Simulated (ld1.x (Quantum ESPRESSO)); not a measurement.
PBE TM dataset for Ti, scalar-relativistic all-electron reference.

| Property | Result |
| --- | --- |
| Element | titanium (Ti) |
| Generator | ld1.x (Quantum ESPRESSO) 7.5 |
| Type | norm-conserving Troullier–Martins (Kleinman–Bylander form) |
| Functional | PBE |
| Relativity | scalar-relativistic |
| Frozen core | [Ne] |
| Valence charge | 12 |
| Reference configuration | 3s2 3p6 3d2.5 4s1.5 4p0 |
| Partial waves | 3s (bound): rc 1.65 bohr; 3p (bound): rc 1.30 bohr; 3d (bound): rc 1.80 bohr |
| Local potential | the d channel |
| Core correction | Bessel-smoothed model core, default radius (core density twice the valence density) |

Occupied shells without a wave of their own: 4s. They enter only through the test configuration that unscreens the potential, and ld1.x also counts them in the model core charge.

Q: Estimate the cutoffs (Ry, on a coarse ladder) from which the occupation-weighted sum of valence levels, in a spherical-Bessel basis at the reference potential, stays within 10 and 1 mRy of its value at 400 Ry.

A: 70 Ry and 80 Ry.

Q: Does the potential have ghost states?

A: No extra level below or beside the all-electron valence levels (s, p, d, f tested).

Q: Tests: 3s2 3p6 3d2 4s2 4p0; 3s2 3p6 3d2 4s1 4p0; 3s2 3p6 3d2 4s0 4p0; 3s2 3p5 3d2 4s2 4p0; 3s2 3p6 3d3 4s0 4p0; 3s2 3p6 3d1 4s2 4p1; 3s2 3p6 3d2 4s0 4p1. Which has the largest error in its energy relative to the reference configuration, and how large is it?

A: 3s2 3p6 3d2 4s0 4p0, with -1698 meV (all-electron minus pseudo) on +20.57 eV.

ld1.x takes every shell without a wave as core, so the model core holds the 4s electrons as well and exchange and correlation see them twice. This cancels in the reference configuration, but the file is broken for other ones, and its errors say nothing about a proper core correction.

The run behind this took 4 s of wall time on one thread (processor not recorded).
